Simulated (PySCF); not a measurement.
tantalum atom (Ta), quartet (core potentials on Ta).

PySCF was given this input:
```python
from pyscf import gto, scf, dft
import numpy

mol = gto.M(
    atom='''
Ta    0.00000000    0.00000000    0.00000000
''',
    basis='def2-tzvpd',
    ecp={'Ta': 'def2-tzvpd'},
    spin=3,
    verbose=4,
)
print('smallest overlap eigenvalue', numpy.linalg.eigvalsh(mol.intor('int1e_ovlp'))[0])

mf = dft.UKS(mol)
mf.xc = 'blyp'
mf = mf.density_fit(auxbasis='def2-universal-jkfit')
mf.kernel()
mf.analyze()
```

Task: What does this run give for the HOMO energy, dipole moment?

Result: 
```json
{
  "HOMO energy": "-4.15 eV",
  "dipole_moment": "0.00 D"
}
```

These values belong to the state on which the SCF converged, which isn't shown to be the lowest.
